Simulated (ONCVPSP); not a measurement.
## Pseudopotentials across the periodic table

Generated with ld1.x 7.5 (TM, RRKJ, ultrasoft, PAW), atompaw 4.2 or ONCVPSP 4.0.1. The cutoff is in Ry: for ld1.x and atompaw files where the sum of valence levels is converged to 10 mRy in a Bessel basis, for ONCV files where the hardest occupied wave has 1 mHa per electron of residual kinetic energy. The error is the largest all-electron minus pseudo excitation energy over each file’s own four to seven test configurations (ionisations up to +4, promotions, holes and added fractions of an electron), all of which were solved. The labels leave out finer settings (local radius, basis sizes, second energies), which also bear on the numbers. Spin-polarised tests are not counted. The rows are a selection from randomly drawn settings: files with unsolved tests, undetermined cutoffs or missed reference levels are left out.

| element | potential | cutoff (Ry) | largest error (meV) | bound ghosts |
| --- | --- | --- | --- | --- |
| Li | ONCV, PW91, scalar-relativistic, rc 1.15/4.00 (sp), local smoothed, core correction no, reference 1s2 2s0.75 2p0.25, qcut 10.6/1.9, projectors 2/2 | 88 | -10 | none |
| Cu | ONCV, LDA (Perdew-Zunger), scalar-relativistic, rc 0.85/0.80/1.10 (spd), local smoothed, core correction yes, reference 3s2 3p6 3d9.5, qcut 14.5/10.2/12, projectors 2/1/2 | 155 | +13 | none |
| Zn | ONCV, PBEsol, scalar-relativistic, rc 1.35/0.80/1.45 (spd), local smoothed, core correction yes, reference 3s2 3p6 3d10 4s2, qcut 9.9/16.6/9.1, projectors 3/2/2 | 176 | -354 | none |
| Sn | ONCV, PBE, scalar-relativistic, rc 1.35/1.75/1.10 (spd), local smoothed, core correction yes, reference 4s2 4p6 4d10 5s2 5p2, qcut 10.7/9.2/9.7, projectors 2/2/3 | 83 | -13 | none |
| W | ONCV, LDA (Perdew-Wang 92), scalar-relativistic, rc 1.90/1.95/1.60/1.10 (spdf), local smoothed, core correction yes, reference 4f14 5s2 5p6 5d4 6s1.5 6p0.5, qcut 7.2/8.8/6.1/16, projectors 2/2/2/2 | 218 | -12 | none |
| Fr | ONCV, PBE, scalar-relativistic, rc 2.55/2.80/2.80 (spd), local smoothed, core correction yes, reference 6s2 6p6 7s1, qcut 4.6/6.2/3.1, projectors 2/2/2 | 20 | -55 | none |

(1) Fill in the row for Se: ONCV, PBE, scalar-relativistic, rc 1.60/1.65 (sp), local s, core correction yes, reference 4s2 4p4, qcut 4.2/4.5, projectors 0/1.

Results:

(1) cutoff 37 Ry, largest error -38 meV, bound ghosts: none.

Run times: 7 timed runs behind this needed 2.9 to 12 s of wall time each (median 4.3 s), on one thread (processor not recorded). Launch command of the longest: `oncvpsp.x < W.dat > W.out`.
